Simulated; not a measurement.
Results of a calculation; reference values are marked as such.
Fractional charge and spin in the 6d shell of meitnerium: the spin-up occupation runs from 3 to 4 and the spin-down occupation from 2 to 3; the fullest corner is Mt, [Rn] 5f14 7s2 6d(up 4, down 3). Code: a radial shooting solver on a logarithmic mesh with Libxc functionals. Model: scalar-relativistic Kohn-Sham, BLYP, spin-polarised, spherical densities, point nucleus. Energy (eV) above the fullest corner. The planes named below are the two flat planes that join the four corners, with an edge along up + down = one added electron.

down \ up       3    3.25     3.5    3.75      4
2          30.442  24.316  18.852  14.034  9.848
2.25       24.457  19.024  14.236  10.077  6.531
2.5        19.128  14.371  10.242   6.723  3.798
2.75       14.438  10.340   6.852   3.954  1.628
3          10.373   6.916   4.048   1.750  0.000

Corners above the fullest one (they belong to Mt+ and the next ion): (up 4, down 2) 9.848 eV, (up 3, down 3) 10.373 eV, (up 3, down 2) 30.442 eV. With half an added electron in each spin the energy lies 0.131 eV from the planes, and with half an added electron in spin up alone -1.293 eV. The planes are only a guide here: the flat-plane condition holds for ground states with one frontier orbital, while this shell is degenerate and averaged over m.

Cost: 25 timed runs behind this needed 0.39 to 3 s of wall time each (median 0.39 s), on one thread (processor not recorded).
